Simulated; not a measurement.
Results of a calculation; reference values are marked as such.
Effect of the nuclear size on the actinium ion Ac2+, [Rn] 7s1. Level of theory: Dirac Kohn-Sham, PBE, spin-unpolarised, spherical densities, finite nucleus; Fermi nuclear charge, rms radius 5.6697 fm (a radial shooting solver on a logarithmic mesh with Libxc functionals). The rms radius is varied about that value; shifts are against it.

rms radius (fm) = 4.8363: total energy shift (eV) -73.1; density at nucleus (e/bohr^3) 5.267e+06; 1s1/2 shift (meV) -28500; 2s1/2 shift (meV) -4660; 5p1/2 shift (meV) -0.239; 6s1/2 shift (meV) -12.1; 6p1/2 shift (meV) 0.934; 7s1/2 shift (meV) -1.91; 7p1/2 (empty) shift (meV) 0.349
rms radius (fm) = 5.4826: total energy shift (eV) -16.9; density at nucleus (e/bohr^3) 4.932e+06; 1s1/2 shift (meV) -6600; 2s1/2 shift (meV) -1080; 5p1/2 shift (meV) -0.058; 6s1/2 shift (meV) -2.79; 6p1/2 shift (meV) 0.216; 7s1/2 shift (meV) -0.442; 7p1/2 (empty) shift (meV) 0.081
rms radius (fm) = 5.6697: total energy shift (eV) 0; density at nucleus (e/bohr^3) 4.846e+06; 1s1/2 shift (meV) 0.000; 2s1/2 shift (meV) 0.000; 5p1/2 shift (meV) 0.000; 6s1/2 shift (meV) 0.000; 6p1/2 shift (meV) 0.000; 7s1/2 shift (meV) 0.000; 7p1/2 (empty) shift (meV) 0.000
rms radius (fm) = 6.2197: total energy shift (eV) 51.2; density at nucleus (e/bohr^3) 4.616e+06; 1s1/2 shift (meV) 20000; 2s1/2 shift (meV) 3260; 5p1/2 shift (meV) 0.184; 6s1/2 shift (meV) 8.46; 6p1/2 shift (meV) -0.652; 7s1/2 shift (meV) 1.34; 7p1/2 (empty) shift (meV) -0.244
rms radius (fm) = 6.3898: total energy shift (eV) 67.5; density at nucleus (e/bohr^3) 4.551e+06; 1s1/2 shift (meV) 26400; 2s1/2 shift (meV) 4300; 5p1/2 shift (meV) 0.246; 6s1/2 shift (meV) 11.1; 6p1/2 shift (meV) -0.859; 7s1/2 shift (meV) 1.76; 7p1/2 (empty) shift (meV) -0.322

Slopes of the eigenvalues against <r^2> in GHz/fm^2, as finite differences over the two radii next to the reference (eigenvalue slopes, not the field-shift constants of lines): 1s1/2 746000, 2s1/2 122000, 5p1/2 6.79, 6s1/2 315, 6p1/2 -24.3, 7s1/2 49.9, 7p1/2 (empty) -9.11.

Time and hardware: 5 timed runs behind this needed 0.26 s of wall time each, on one thread (processor not recorded).
